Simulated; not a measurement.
The numbers below are computed, except where a source is named.
Polarisability of the americium ion Am2+, [Rn] 5f7, at imaginary frequency. Code: a radial shooting solver on a logarithmic mesh with Libxc functionals. Model: scalar-relativistic Kohn-Sham, LDA (Slater exchange, VWN5 correlation), spin-polarised, spherical densities, finite nucleus; open shells are filled with parallel spins first (spin-orbit coupling, left out, can overturn this in heavy ions); Fermi nuclear charge, rms radius 5.9048 fm. Response by self-consistent Sternheimer equations with the Hartree and adiabatic LDA kernel, the relativistic mass of each level held fixed and spin-orbit coupling left out.

w (hartree),alpha1(iw) (bohr^3)
0.00266,14.16
0.0143,14.12
0.0360,13.90
0.0697,13.30
0.118,12.24
0.186,10.95
0.280,9.713
0.413,8.560
0.605,7.307
0.892,5.813
1.35,4.142
2.12,2.553
3.59,1.304
6.94,0.4976
17.5,0.1123

Static values: alpha1 = 14.16 bohr^3 (2.098 angstrom^3; uncoupled 36.12).

Cost: the calculation behind this took 3.9 s (wall time) on one thread (processor not recorded).
